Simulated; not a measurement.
A made-up structure of C2H4BCl, singlet:

```xyz
8
angstrom
B 0.2803 -0.3726 0.8265
C 0.1379 0.0238 -0.5956
C -0.5666 1.0900 -1.1158
Cl -0.5326 -2.0065 1.1859
H -1.0915 1.9072 -1.5404
H 0.6570 -0.6057 -1.3208
H -0.2006 0.3819 1.5490
H 1.3819 -0.5197 1.1221
```

It is relaxed with PBE-D4/def2-SVP and then PBE0-D4/def2-TZVP. Atoms count as bonded within 1.22 times the sum of their covalent radii (H–H: 0.88 Å). The end point is not checked to be a true minimum.

**Question.** Does its bonding change? (A judgement: the text doesn't fix the answer.)

**Answer.** By the calculation: Yes. Formed: C3–H7; broken: B1–H7.

Where it ends: The first stage lowers the energy by 4.27 eV in 25 steps. It ends as C₂H₄BCl ([CH2][CH][BH][Cl]):
```
8
angstrom
B 0.2852 -0.9047 0.7936
C -0.1226 -0.1652 -0.4834
C -0.2069 1.1691 -0.4830
Cl 0.4032 -2.6502 0.8244
H -0.4918 1.7398 -1.3622
H -0.3477 -0.7064 -1.3998
H 0.0110 1.7405 0.4148
H 0.5356 -0.3246 1.8063
```

Labels in which every atom is bracketed show which atoms are joined, not bond orders.

For scale, one of the runs: PBE0-D4/def2-TZVP relaxation, 154 basis functions, launched by `dft run in.yaml --threads 2 --pin off --events-out ev --progress --plain --max-ram 4352MiB`. Hardware: 2 CPU threads of an Arm Neoverse V2, shared host. Wall time about 18 s.
